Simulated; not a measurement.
All-electron atom: Hs3+ in [Rn] 5f14 6d4 7s1.

All-electron calculation, Dirac Kohn-Sham, PBE, spin-unpolarised, spherical densities, finite nucleus; open shells fill j = l - 1/2 first; Fermi nuclear charge, rms radius 5.97 fm (estimated from 0.836 A^(1/3) + 0.57 fm). Program: a radial shooting solver on a logarithmic mesh with Libxc functionals.

Energy parts (hartree):
part                        energy
total                  -42859.3321
kinetic                 58843.2428
electron-nucleus      -116416.5094
Hartree                 15365.7192
exchange-correlation     -651.7848

Orbitals (lengths in bohr, moments of r in powers of bohr):
orbital  occ.  eigenvalue (hartree)      <r>
1s1/2       2             -6376.145  0.01052
2s1/2       2             -1273.471  0.04319
2p1/2       2             -1238.603  0.03386
2p3/2       4             -914.0358  0.04655
3s1/2       2             -338.2361   0.1139
3p1/2       2             -321.3782   0.1056
3p3/2       4             -243.5727   0.1282
3d3/2       4             -217.1195   0.1095
3d5/2       6             -203.2181   0.1158
4s1/2       2             -95.15693   0.2447
4p1/2       2             -87.01861   0.2404
4p3/2       4             -65.18710   0.2822
4d3/2       4             -52.46939   0.2741
4d5/2       6             -48.80858   0.2855
4f5/2       6             -32.08001   0.2655
4f7/2       8             -31.02020   0.2708
5s1/2       2             -24.40321   0.4883
5p1/2       2             -20.85220   0.4981
5p3/2       4             -14.80458   0.5824
5d3/2       4              -9.62336   0.6225
5d5/2       6              -8.75040   0.6490
5f5/2       6              -2.77772   0.7920
5f7/2       8              -2.61246   0.8123
6s1/2       2              -4.94173    1.027
6p1/2       2              -3.74523    1.109
6p3/2       4              -2.61227    1.347
6d3/2       4              -1.28203    1.765
6d5/2       0              -1.19160    1.864
7s1/2       1              -1.21243    2.396

The highest occupied level is 7s1/2 at -32.992 eV. The electron density at the nucleus is 2.46e+07 e/bohr^3. The density falls to 0.001 e/bohr^3 at r = 3.76 bohr.

The run behind this took 0.19 s of wall time on one thread (processor not recorded).
